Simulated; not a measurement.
C2H5NSe can be A, `C[Se]C=N`, or B, `CC(=N)[SeH]`.

Calculated with an electronic-structure code (gas phase, PBE0-D4/def2-TZVP geometries, no zero-point term in ΔE). CBS: MP2 limit from def2 TZ/QZ plus the TZ coupled-cluster correction, frozen cores. Functionals use def2-TZVPP. For Se outer-core shells are correlated without core-valence functions, which leaves a few kJ/mol of doubt a bond. Scalar relativity is left out up to krypton. One conformer a species, not always the lowest.

A:

```xyz
9

C     0.5993    0.4554   -1.4613
Se   -1.0642   -0.2660   -0.7629
C    -0.5291   -0.3640    1.0529
N    -1.3128   -0.7969    1.9372
H     0.4488    0.5911   -2.5313
H     1.4177   -0.2442   -1.3020
H     0.8184    1.4202   -1.0076
H     0.4973   -0.0116    1.2181
H    -0.8754   -0.7839    2.8568
```

B:

Z-matrix (Å, degrees):
```
C
C 1 1.493
H 1 1.092 2 110.5
H 1 1.092 2 110.6 3 -119.1
H 1 1.090 2 108.9 3 120.4
N 2 1.258 1 121.6 3 -120.4
Se 2 1.939 1 116.1 3 59.5
H 6 1.018 2 113.9 1 -180.0
H 7 1.467 2 96.2 1 0.3
```

Task: Which is lower in electronic energy at CCSD(T)/CBS, and by how much? (Estimate.)

Result: the program gave: B, by 28.2 kJ/mol.

Task: Give E(B) − E(A) in kJ/mol with CCSD/def2-TZVPP, PBE-D4, CCSD(T)/def2-SVP, PBE0-D4, MP2/def2-TZVPP, BLYP-D4, CCSD(T)/def2-TZVPP. (Best estimate.)

Result: Computed: CCSD/def2-TZVPP -27.1, PBE-D4 -27.7, CCSD(T)/def2-SVP -41.6, PBE0-D4 -28.9, MP2/def2-TZVPP -27.4, BLYP-D4 -25.9, CCSD(T)/def2-TZVPP -27.4. None reverses the order clearly.

Task: Does the order hold for the free energy at 298.15 K (harmonic terms from PBE0-D4)? (Best estimate.)

Result: the program gave: Yes: G(B) − G(A) = -30.1 kJ/mol, for one conformer each.

Largest T1 diagnostic: 0.012.

Leaving LDA and LC-ωPBE aside and taking each functional with its dispersion term where it has one, the values, not all of them listed here, spread over 5.8 kJ/mol, from B97M-V to BLYP-D4. LDA lies −10.6 kJ/mol from PBE without D4. At CCSD(T), def2-SVP lies −13.4 kJ/mol from the extrapolated value and def2-TZVPP +0.8 kJ/mol.

Wall times of runs on species here (9 atoms): BLYP-D4/def2-TZVPP single point (2 runs), 1.4 to 1.6 s each; LC-wPBE/def2-TZVPP single point (2 runs), 1.9 s each; PBE0-D4/def2-TZVPP single point (2 runs), 2.1 to 2.2 s each; B97M-V/def2-TZVPP single point (2 runs), 6.5 to 7 s each; PBE0-D4/def2-TZVP relaxation (2 runs), 16 to 17 s each; CCSD(T)/def2-TZVPP single point (2 runs), 86 to 94 s each. They ran on 4 threads of Arm Neoverse V2. The hosts were shared, so the times are rough. The program was a development build.
